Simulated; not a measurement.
Reaction: CH4Si (methylidenesilane, SMILES C=[SiH2]) → CH3Si (SMILES [SiH2]=[CH], doublet) + H (doublet) (the C-H bond breaks)
Each species at its own B3LYP-D3(BJ)/def2-TZVP minimum.

Total energies in hartree. Open shells are spin-unrestricted; no spin-orbit coupling. Correlated methods leave the cores frozen. No relativity. Where a partner has so few electrons that a lower coupled-cluster level is exact, that level stands in. The restricted determinant of CH4Si (C=[SiH2], singlet) is unstable towards broken spin symmetry in at least one set run. The UHF reference of CH3Si ([CH]=[SiH2], doublet) is spin-contaminated (<S^2> up to 0.40 over the pure value in the sets run).

```tsv
species	HF/cc-pV(T+d)Z	CCSD(T)/cc-pV(T+d)Z	HF/cc-pV(Q+d)Z	CCSD(T)/cc-pV(Q+d)Z	CCSDT(Q)/cc-pV(T+d)Z
1: CH4Si (methylidenesilane, SMILES [SiH2]=C)	-329.08975	-329.42985	-329.09617	-329.45243	-329.43169
2: CH3Si (SMILES [CH]=[SiH2], doublet)	-328.45500	-328.74784	-328.46117	-328.76914	-328.75101
3: H (doublet)	-0.49981	-0.49981	-0.49995	-0.49995	-0.49981
```

Task: Work out the bond dissociation energy (enthalpy at 298 K, B3LYP-D3(BJ) rigid-rotor harmonic-oscillator terms) in kcal/mol: take Hartree-Fock from cc-pV(Q+d)Z, extrapolate the CCSD(T) correlation energy as X^-3 (X = 3, 4), and add CCSDT(Q) - CCSD(T) in cc-pV(T+d)Z. The further terms named in the bracket sum to -0.01057 hartree. 1 hartree = 627.51 kcal/mol.

Result: 
Species 1: correlation (64·(-0.35626) - 27·(-0.34010))/37 = -0.36805; step -0.00184; E1 = -329.09617 + (-0.36805) + (-0.00184) = -329.46606
Species 2: correlation (64·(-0.30797) - 27·(-0.29284))/37 = -0.31901; step -0.00317; E2 = -328.46117 + (-0.31901) + (-0.00317) = -328.78335
Species 3: correlation (64·(0.00000) - 27·(0.00000))/37 = 0.00000; step +0.00000; E3 = -0.49995 + (0.00000) + (+0.00000) = -0.49995
-1·E1 +1·E2 +1·E3 -0.01057 = 0.17219 hartree = 108.0 kcal/mol.
